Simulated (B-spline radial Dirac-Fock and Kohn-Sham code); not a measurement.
Level of theory: Dirac-Fock densities; a radial atomic solver.

Question: This computed X-ray form factor belongs to an atom or ion in its tabulated ground configuration. Which?

```tsv
sin θ/λ (Å⁻¹)	f₀
0.05	31.958
0.15	31.630
1	21.312
1.1	19.993
1.4	16.484
1.6	14.499
2	11.230
3.5	5.491
6	3.054
```

Answer: Gd³²⁺, with 32 electrons in [Ar] 3d10 4s2 4p2. f₀ tends to the number of electrons as s goes to zero, which the first rows give only roughly, and the rate of fall reflects the nuclear charge, 64.

Question: This computed X-ray form factor belongs to an atom or ion in its tabulated ground configuration. Which?

| sin θ/λ (Å⁻¹) | f₀ |
| --- | --- |
| 0.4 | 7.971 |
| 0.45 | 7.963 |
| 0.7 | 7.911 |
| 0.8 | 7.884 |
| 0.9 | 7.854 |
| 1.1 | 7.783 |
| 1.4 | 7.653 |
| 1.8 | 7.439 |
| 3 | 6.575 |

Answer: Rn⁷⁸⁺, with 8 electrons in [He] 2s2 2p4. f₀ tends to the number of electrons as s goes to zero, which the first rows give only roughly, and the rate of fall reflects the nuclear charge, 86.

Question: This computed X-ray form factor belongs to an atom or ion in its tabulated ground configuration. Which?

```
sin θ/λ (Å⁻¹)      f₀
          0.1  49.736
         0.45  45.056
          0.5  44.008
          0.6  41.728
          0.8  36.743
            1  31.740
            2  16.646
            4   7.909
            5   5.760
```

Answer: Fr³⁷⁺, with 50 electrons in [Kr] 4d10 4f4. f₀ tends to the number of electrons as s goes to zero, which the first rows give only roughly, and the rate of fall reflects the nuclear charge, 87.

Question: This computed X-ray form factor belongs to an atom or ion in its tabulated ground configuration. Which?

```
sin θ/λ (Å⁻¹)      f₀
         0.04  10.000
         0.05   9.999
         0.06   9.999
         0.08   9.998
         0.15   9.994
         0.26   9.981
         0.31   9.973
          0.8   9.821
         1.71   9.217
```

Answer: Tl⁷¹⁺, with 10 electrons in [He] 2s2 2p6. f₀ tends to the number of electrons as s goes to zero, which the first rows give only roughly, and the rate of fall reflects the nuclear charge, 81.
